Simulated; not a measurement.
`O=[CH][AlH][OH]` + HCl → `[OH][AlH][Cl]` + `C=O` at 500 K and 1 bar (ligand exchange at the Al–C bond).

Isolated molecules relaxed with PBE0-D4/def2-TZVP; ΔE leaves out vibrations. CCSD(T)/CBS is the MP2 limit (def2-TZVPP, def2-QZVPP) plus CCSD(T) − MP2 in def2-TZVPP, frozen cores. This one scheme is used for every species. One conformer a species, not always the lowest.

```
          species  CCSD(T)/CBS energy (Eh)  H − E (kJ/mol)  S (J/(mol·K))
`O=[CH][AlH][OH]`               -432.23688           137.6          371.5
              HCl               -460.38127            32.5          201.9
  `[OH][AlH][Cl]`               -778.29577            87.7          327.6
            `C=O`               -114.39408            87.9          238.5
```

H − E and S are ideal-gas, rigid-rotor, harmonic terms from PBE0-D4/def2-TZVP, for one conformer and one mirror image of each species. 1 Eh = 2625.50 kJ/mol, R = 8.31446 J/(mol·K).

**Question.** By hand: ΔE, ΔH, ΔS and ΔG.

**Answer.** ΔE = (-778.29577) + (-114.39408) − (-432.23688) − (-460.38127) = -0.07170 Eh = -188.2 kJ/mol. Δ(H − E) = 87.7 + 87.9 − 137.6 − 32.5 = 5.5, so ΔH = -182.7 kJ/mol. ΔS = 327.6 + 238.5 − 371.5 − 201.9 = -7.3 J/(mol·K). ΔG = -182.7 − 500 × (-7.3)/1000 = -179.0 kJ/mol.

**Question.** By hand: the equilibrium constant, and the temperature at which ΔG would vanish if ΔH and ΔS stayed fixed.

**Answer.** log₁₀ K = −ΔG/(RT ln 10) = 18.7. ΔG = 0 at ΔH/ΔS = 25027 K, far beyond where these terms or the molecules hold.

The number of gas molecules stays the same, so ΔS is small and ΔH decides. A doubt of 5 kJ/mol in ΔE shifts log₁₀ K by 0.5 here. Other conformers and mirror images would add mixing entropy, several J/(mol·K) or more a flexible species. Modes under 60 cm⁻¹, often nearly free rotors, make the harmonic entropy too high. These are equilibria of isolated gas molecules and say nothing of rates. Largest T1 diagnostic: 0.015 (customary marks: 0.02 for closed shells, 0.045 for open ones).

Wall times of runs on species here (2 to 7 atoms): PBE0-D4/def2-TZVPP single point (4 runs), 0.2 to 2.3 s each; CCSD(T)/def2-TZVPP single point (4 runs), 0.25 to 39 s each; PBE0-D4/def2-TZVP relaxation (4 runs), 0.65 to 21 s each; CCSD(T)/def2-QZVPP single point (3 runs), 0.95 s to 3.2 min each; PBE0-D4/def2-TZVP vibrational analysis (4 runs), 1.5 to 73 s each; MP2/def2-QZVPP single point, 13 s. They ran on 2 threads of Arm Neoverse V1 (where recorded). Some hosts were shared with other jobs. The program was a development build.
